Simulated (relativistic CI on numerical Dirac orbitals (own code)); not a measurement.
## Radial parameters of Hs XXVI

Calculated at this level of theory: Dirac-Coulomb-Breit CI, KLI orbitals optimised for each configuration, model QED (radiative potential, 1s self-energy scaled to tabulated hydrogen-like ionisation energies), unscaled Slater integrals (own radial code, finite nucleus).

Slater integrals F^k, G^k are unscaled and averaged over j, outside the closed core [Xe] 4f14 5d10; ζ comes from projecting the Hamiltonian with its Breit term on Σ l·s of the shell.

- 5f3 6s2: F^2(5f,5f) = 156420, F^4(5f,5f) = 106450, F^6(5f,5f) = 80133, ζ(5f) = 14162 cm⁻¹; <r>(5f) = 0.6554, <r^2>(5f) = 0.488 (bohr units).
- 5f5: F^2(5f,5f) = 155550, F^4(5f,5f) = 105850, F^6(5f,5f) = 79663, ζ(5f) = 13799 cm⁻¹; <r>(5f) = 0.6598, <r^2>(5f) = 0.4943 (bohr units).
- 5f4 6s: F^2(5f,5f) = 155950, F^4(5f,5f) = 106120, F^6(5f,5f) = 79876, ζ(5f) = 13980, G^3(5f,6s) = 57633 cm⁻¹; <r>(5f) = 0.6577, <r^2>(5f) = 0.4914, <r>(6s) = 0.8662, <r^2>(6s) = 0.8318 (bohr units).

Averages of the first 10 configurations, taken without configuration mixing, which lowers the lowest level and can move excited configurations by several eV; other configurations of the list can lie among them:

| Configuration | Parity | States | Average energy above the lowest level (eV) |
| --- | --- | --- | --- |
| 5f3 6s2 | odd | 364 | 14.7 |
| 5f5 | odd | 2002 | 33.5 |
| 5f4 6s | even | 2002 | 22.8 |
| 5f3 6s 6p | even | 4368 | 96.6 |
| 5f2 6s2 6p | odd | 546 | 89.0 |
| 5f4 6p | odd | 6006 | 107.0 |
| 5f2 6s2 5g | even | 1638 | 202.7 |
| 5f2 6s 6p2 | even | 2730 | 173.4 |
| 5f2 6s2 6d | even | 910 | 183.8 |
| 5f 6s2 6p 6d | even | 840 | 261.4 |

Time and hardware: the calculation behind this took 2.9 s (wall time) on one thread of Intel Xeon Platinum 8375C (Ice Lake). The host was shared with other jobs.
